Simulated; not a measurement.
Results of a calculation; reference values are marked as such.
Task: These are the eigenvalues of the occupied orbitals of an atom or ion with whole-number occupations (Ry). Code: a radial shooting solver on a logarithmic mesh with Libxc functionals. Model: scalar-relativistic Kohn-Sham, BLYP, spin-polarised, spherical densities, finite nucleus; Fermi nuclear charge, rms radius of each element as measured or else 0.836 A^(1/3) + 0.57 fm.

| orbital | eigenvalue |
|---|---|
| 1s down | -10775.87 |
| 1s up | -10775.87 |
| 2s up | -2114.207 |
| 2s down | -2114.205 |
| 2p up | -1697.297 |
| 2p down | -1697.295 |
| 3s up | -570.6313 |
| 3s down | -570.5756 |
| 3p up | -457.2930 |
| 3p down | -457.2335 |
| 3d up | -372.7749 |
| 3d down | -372.7276 |
| 4s up | -173.6367 |
| 4s down | -173.6026 |
| 4p up | -136.6897 |
| 4p down | -136.6609 |
| 4d up | -104.4591 |
| 4d down | -104.4261 |
| 4f up | -72.16644 |
| 4f down | -72.11350 |
| 5s up | -61.17449 |
| 5s down | -61.00629 |
| 5p up | -48.96181 |
| 5p down | -48.75527 |
| 5d up | -37.37287 |
| 5d down | -37.14446 |
| 6s up | -28.29497 |
| 6s down | -28.09819 |
| 5f up | -26.09082 |

Which element is it, and in what charge state? The configuration may be excited. Open shells, if any, are filled with parallel spins first.

Result: Z = 101, mendelevium, charge +18: Md18+ in [Hg] 5f3. The list shows which subshells hold electrons but not how many an open one holds; the 1s level, -5387.9 hartree, gives Z - s = 103.8 by -(Z - s)^2/2, which with screening and relativity narrows Z to a few neighbours, and the depths of the outer levels then fix element, charge and occupations together.

Time and hardware: the run behind this took 0.32 s on one thread (processor not recorded).
